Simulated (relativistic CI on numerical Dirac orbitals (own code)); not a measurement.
# Lr67+: sensitivity of the levels to the model

Base calculation: Dirac-Coulomb-Breit CI, orbitals from a KLI potential per configuration, model QED (radiative potential, 1s self-energy scaled to tabulated hydrogen-like ionisation energies), unscaled Slater integrals.

Configurations in the expansion (outside the closed core [Ar] 3d10): 4s2.4p6, 4s2.4p5.4d, 4s2.4p5.4f, 4s.4p6.4d, 4s.4p6.4f, 4s2.4p5.5s, 4p6.4d.4f, 4s2.4p5.5p, 4s2.4p5.5d, 4s.4p6.5s, 4s2.4p5.5f, 4s2.4p5.5g, 4s.4p6.5p, 4p6.4f.5s, 4s.4p6.5d, 4s2.4p5.6s, 4s.4p6.5f, 4s2.4p5.6p, 4s.4p6.5g, 4s2.4p5.6d, 4s2.4p5.6f, 4p6.4d2, 4p5.4d3, 4p5.4d2.4f, 4p5.4d2.5s, 4p5.4d2.5p, 4p6.4f2, 4p5.4d.4f2, 4p5.4f3, 4p5.4f2.5s, 4p5.4f2.5p, 4p6.4d.5s, 4p5.4d.4f.5s, 4p5.4d.5s2, 4p5.4d.5s.5p. Double excitations out of closed p, d and f shells are left out; levels of such configurations are missing from the list, as are those of other unlisted configurations, and high levels can miss mixing partners. These lack a partner that the ground configuration has and come out too high: 4s2.4p5.5d, 4s2.4p5.5f, 4s2.4p5.5g, 4s2.4p5.6s, 4s2.4p5.6p.

The lowest level and the first level of each name with at least 55 % of one term (blank where a level has no safe partner in the second run):

| Level | Base (eV) | Shift (eV) |
| --- | --- | --- |
| 4s2.4p6 1S_0 | 0.00 | 0.00 |
| 4s2.4p5.4d 3P°_0 | 256.08 | +0.25 |
| 4s2.4p5.4d 3P°_1 | 265.91 | +0.25 |
| 4s2.4p5.4d 3F°_4 | 371.01 | +0.25 |
| 4s2.4p5.4d 3D°_3 | 383.67 | +0.25 |
| 4s2.4p5.4d 1P°_1 | 412.16 | +0.25 |
| 4s2.4p5.4f 3D_1 | 680.79 | +2.19 |
| 4s2.4p5.4f 3D_2 | 690.41 | +2.19 |
| 4s2.4p5.4f 3G_5 | 719.91 | +2.20 |
| 4s2.4p5.4f 3F_4 | 731.01 | +2.20 |
| 4s2.4p5.4f 1D_2 | 731.77 | +2.20 |
| 4s2.4p5.4d 3F°_2 | 832.48 | +0.25 |
| 4s.4p6.4d 3D_1 | 1044.95 | +0.29 |
| 4s.4p6.4d 3D_2 | 1050.50 | +0.29 |
| 4s.4p6.4d 3D_3 | 1151.15 | +0.31 |
| 4s.4p6.4d 1D_2 | 1164.65 | +0.29 |
| 4s2.4p5.4f 3G_3 | 1256.30 | +2.20 |
| 4s.4p6.4f 3F°_2 | 1467.22 | +2.23 |
| 4s.4p6.4f 3F°_3 | 1470.39 | +2.23 |
| 4s.4p6.4f 3F°_4 | 1500.83 | +2.23 |
| 4s.4p6.4f 1F°_3 | 1507.24 | +2.23 |
| 4s2.4p5.5s 3P°_2 | 1619.66 | +1.78 |

At this charge energies of transitions that change n are usually good to better than 1 %, and those within a shell (Δn = 0) to a few per cent.

(1) One thing was changed in a second run, which moved the levels as shown. Which?
A. Breit term removed
B. P86 correlation estimate
C. configuration mixing switched off
D. QED terms removed

Results:

(1) B. P86 correlation estimate. A correlation estimate moves all levels of a configuration together before mixing; mixed levels move by a weighted share.

LS names give the leading component of a level, which can be under half, so a name can repeat, a term be missing and a line seem to break the LS rules.

Of two timed runs behind this, the shorter took 2.9 s of wall time and the longer 3 s, on one thread of Intel Xeon 6975P-C (Granite Rapids). The hosts were shared with other jobs, which can slow a run.
